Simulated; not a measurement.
Ideal-gas functions of C2H4FNSi, SMILES `N#C[SiH2]CF` at 500 K and 1 bar, from a frequency run at PBE0-D4/def2-TZVP.

Molar mass 89.14 g/mol, point group Cs (symmetry number 1), electronic degeneracy 1, moments of inertia 39.062, 282.353, 312.231 u Å². Harmonic wavenumbers (cm⁻¹, unscaled): 73, 98, 245, 260, 364, 482, 604, 686, 723, 824, 861, 940, 1071, 1244, 1318, 1462, 2265, 2275, 2334, 3052, 3108.

Use S(trans) = R[1.5 ln M + 2.5 ln T − 1.1517]; rotational temperatures θ = 24.2544 K / I; S(rot) = R[ln(√π/σ · √(T³/θAθBθC)) + 1.5]; for each mode x = 1.438777 ν̃/T, S = R[x/(eˣ − 1) − ln(1 − e⁻ˣ)] and H = RT x/(eˣ − 1); 1 cm⁻¹ = 0.0119627 kJ/mol; R = 8.31446 J/(mol·K).

Task: By hand: the entropy, in J/(mol·K).

Result: Translation 175.6. Rotation: θ = 0.6209, 0.0859, 0.0777 K, giving 117.5. Vibration, mode by mode: 21.30, 18.87, 11.39, 10.92, 8.30, 6.23, 4.69, 3.89, 3.58, 2.85, 2.62, 2.19, 1.62, 1.09, 0.92, 0.65, 0.09, 0.09, 0.08, 0.01, 0.01, in all 101.4. Electronic 0.0. Sum 394.5 J/(mol·K).

Task: By hand: H − E and G − E in kJ/mol, counted from the electronic energy.

Result: Zero-point energy ½ × 24289 × 0.0119627 = 145.3; thermal vibration 25.9; translation, rotation and pV give 4 RT = 16.6. H − E = 187.8 kJ/mol, and G − E = 187.8 − 500 × 394.5/1000 = -9.4 kJ/mol.

Vibration gives 26 % of the entropy, 40.2 J/(mol·K) of it from the modes under 150 cm⁻¹: soft modes count most, and the harmonic formula is weakest for them. The sum counts one conformer and one mirror image; others add a mixing term.

Wall times of runs on this molecule (9 atoms): PBE0-D4/def2-TZVP relaxation, 32 s; PBE0-D4/def2-TZVP vibrational analysis, 2.8 min. They ran on 2 threads of Arm Neoverse V2. The hosts were shared, and the program was a development build.
